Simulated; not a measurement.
Gas-phase electronic energies from the program, PBE0-D4/def2-TZVP geometries. CCSD(T)/CBS adds triple-zeta CCSD(T) − MP2 to the extrapolated MP2 energy (def2 sets, frozen cores). This one scheme is used for every species. Functionals use def2-TZVPP. One conformer a species, not always the lowest.

Consider the hydrogenolysis of a C–Si bond: `[SiH3]CS[SiH3]` + H₂ → `CS[SiH3]` + SiH₄.

`[SiH3]CS[SiH3]`:

Z-matrix (Å, degrees):
```
Si
C 1 1.881
H 1 1.484 2 109.8
H 1 1.484 2 109.1 3 -120.1
H 1 1.490 2 110.2 3 120.1
S 2 1.829 1 110.8 3 60.3
H 2 1.093 1 112.4 3 -63.7
H 2 1.093 1 110.3 3 177.3
Si 6 2.126 2 100.4 1 -89.6
H 9 1.483 6 105.6 2 -177.0
H 9 1.486 6 112.5 2 63.0
H 9 1.488 6 110.1 2 -57.6
```

H₂:

Cartesian coordinates in Å:
```
H 0.131 -0.342 -0.072
H -0.131 0.342 0.072
```

`CS[SiH3]`:

```xyz
9

C    -1.384    0.491    0.405
S    -0.746   -0.548   -0.941
Si    1.319   -0.510   -0.447
H    -1.179    0.044    1.378
H    -2.463    0.556    0.268
H    -0.962    1.495    0.360
H     2.009   -1.333   -1.470
H     1.556   -1.074    0.910
H     1.850    0.880   -0.464
```

SiH₄:

Cartesian coordinates in Å:
```
Si 0.000 0.000 0.000
H 0.836 -0.842 0.892
H -1.225 -0.748 -0.380
H 0.770 0.343 -1.222
H -0.382 1.246 0.710
```

```json
{"species": "`[SiH3]CS[SiH3]`", "revPBE-D4 energy (Eh)": "-1019.97118"}
{"species": "H₂", "revPBE-D4 energy (Eh)": "-1.17698"}
{"species": "`CS[SiH3]`", "revPBE-D4 energy (Eh)": "-729.32498"}
{"species": "SiH₄", "revPBE-D4 energy (Eh)": "-291.83104"}
```

(1) Work out ΔE.

Largest T1 diagnostic among the species: 0.011.

Results:

(1) ΔE = (-729.32498) + (-291.83104) − (-1019.97118) − (-1.17698) = -0.00786 Eh = -20.6 kJ/mol. CCSD(T)/CBS gives -26.8 kJ/mol.

Leaving LDA and LC-ωPBE aside and taking each functional with its dispersion term where it has one, the values, not all of them listed here, spread over 16.5 kJ/mol, from B2PLYP to revPBE-D4. LDA lies +8.6 kJ/mol from PBE without D4. From BLYP to BHLYP (50 % exact exchange), in def2-TZVPP and without D4, ΔE moves by −3.1 kJ/mol. The D4 term adds +14.4 kJ/mol with B3LYP and +8.0 kJ/mol with PBE0; it sums over pairs of atoms, weighted by their polarisabilities, and B3LYP, whose exchange is more repulsive, gets the larger term.

B3LYP here is the variant with VWN-RPA as its local correlation; programs differ in this.

Wall-clock times of runs on species here (2 to 12 atoms): PBE0-D4/def2-TZVPP single point (4 runs), 0.05 to 3.2 s each; PBE-D4/def2-TZVPP single point (4 runs), 0.1 to 2.4 s each; revPBE-D4/def2-TZVPP single point (4 runs), 0.1 to 1.9 s each; PBE0-D4/def2-TZVP relaxation (4 runs), 0.15 to 38 s each; CCSD(T)/def2-TZVPP single point (4 runs), 0.1 to 81 s each; PBE0-D4/def2-TZVP vibrational analysis (4 runs), 0.15 s to 2.1 min each. They ran on 2 to 4 threads of AMD EPYC 7B13 or Arm Neoverse V2 (where recorded). Some hosts were shared, so the times are rough. The program was a development build.
